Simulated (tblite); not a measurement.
C7H14NOSi (charge +1).
Numbering: `[CH3:1][N+:2]([CH3:3])([CH3:4])[c:5]1[cH:6][cH:7][c:8]([SiH3:9])[o:10]1` (hydrogens: H11, H12, H13 on C1; H14, H15, H16 on C3; H17, H18, H19 on C4; H20 on C6; H21 on C7; H22, H23, H24 on Si9)

Computed geometry: GFN2-xTB, gas phase.

Task: List the bond lengths, angles and torsions at this level.

Result: 
| bond | length (pm) |
| --- | --- |
| C1–N2, N2–C3, N2–C4 | 147.8 |
| N2–C5 | 145.6 |
| C5–C6 | 136.2 |
| C6–C7 | 141.6 |
| C7–C8 | 136.8 |
| C8–Si9 | 190.0 |
| C8–O10 | 135.6 |
| C5–O10 | 134.7 |
| C1–H11 and 8 like bonds | 108.9 |
| C6–H20 | 107.0 |
| C7–H21 | 106.9 |
| Si9–H22, Si9–H23, Si9–H24 | 145.9 |

Bonds in one row agree within 1 pm and their mean is given. A selection of angles:
| angle | degrees |
| --- | --- |
| N2–C1–H11 | 109.7 |
| H11–C1–H12 | 108.8 |
| C1–N2–C3 | 109.5 |
| C1–N2–C5 | 108.8 |
| N2–C5–C6 | 133.1 |
| N2–C5–O10 | 115.8 |
| C6–C5–O10 | 111.1 |
| C5–C6–C7 | 105.0 |
| C5–C6–H20 | 128.5 |
| C7–C6–H20 | 126.5 |
| C6–C7–C8 | 107.6 |
| C6–C7–H21 | 126.0 |
| C8–C7–H21 | 126.4 |
| C7–C8–Si9 | 133.5 |
| C7–C8–O10 | 108.8 |
| Si9–C8–O10 | 117.7 |
| C8–Si9–H22 | 106.1 |
| H22–Si9–H23 | 111.5 |
| H22–Si9–H24 | 113.8 |
| C5–O10–C8 | 107.6 |

Dihedral angles: C1–N2–C5–C6 121° (anticlinal). The mirror-image conformer, all signs reversed, is as good.

C5 (aromatic carbon bearing nitrogen) is planar (angles 133.1°, 115.8° and 111.1°, sum 360.0°, 0.00 Å off the plane of its three neighbours). The C–C distances run from 1.362 Å (C5–C6, aromatic) to 1.416 Å (C6–C7, aromatic), a spread of 0.054 Å. C7 (aromatic CH carbon) is planar (angles 126.4°, 126.0° and 107.6°, sum 360.0°, 0.00 Å off the plane of its three neighbours). Si9 (SiH3 silicon) is distorted tetrahedral (angles from 105.0° to 113.9°). The C–N distances run from 1.456 Å (N2–C5, drawn single) to 1.480 Å (N2–C3, drawn single), a spread of 0.024 Å. The 5-membered ring C5–C6–C7–C8–O10 has internal angles of 105.0° to 111.1°; it is planar, 0.00 Å rms from its mean plane, widest ring torsion 0°. C6 (aromatic CH carbon) is planar (angles 128.5°, 126.5° and 105.0°, sum 360.0°, 0.00 Å off the plane of its three neighbours).

GFN2-xTB frequencies show an imaginary mode (30i cm⁻¹), so the point is no minimum at that level. 2 starts were optimised and ended at 0.00 and 0.82 kcal/mol (GFN2-xTB); the lowest of these is shown.

Hardware: one thread, Arm Neoverse N1 (aarch64), on a shared host. Cost: 2.3 s wall. This is the geometry optimisation.
